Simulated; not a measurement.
Polarisability of the radon ion Rn6+, [Hg], at imaginary frequency. Method: scalar-relativistic Kohn-Sham, LDA (Slater exchange, Perdew-Wang correlation), spin-polarised, spherical densities, finite nucleus; Fermi nuclear charge, rms radius 5.6915 fm; computed with a radial shooting solver on a logarithmic mesh with Libxc functionals. Response by self-consistent Sternheimer equations with the Hartree and adiabatic LDA kernel, the relativistic mass of each level held fixed and spin-orbit coupling left out.

w (hartree),alpha1(iw) (bohr^3),alpha2(iw) (bohr^5)
0.00266,4.546,7.599
0.0143,4.545,7.599
0.0360,4.540,7.596
0.0697,4.523,7.586
0.118,4.481,7.561
0.186,4.391,7.506
0.280,4.215,7.390
0.413,3.907,7.162
0.605,3.433,6.730
0.892,2.818,5.969
1.35,2.144,4.790
2.12,1.482,3.305
3.59,0.8578,1.862
6.94,0.3577,0.7594
17.5,0.09076,0.1610

Static values: alpha1 = 4.546 bohr^3 (0.6736 angstrom^3; uncoupled 8.224), alpha2 = 7.599 bohr^5, alpha3 = 31.60 bohr^7. C6 = 20.78, C8 = 204.7, triple-dipole C9 = 63.01 atomic units. One-pole (London) frequency 4 C6 / (3 alpha1^2) = 1.341 hartree, against 3.150 for minus the highest occupied eigenvalue.

The run behind this took 1.8 s of wall time on one thread (processor not recorded).
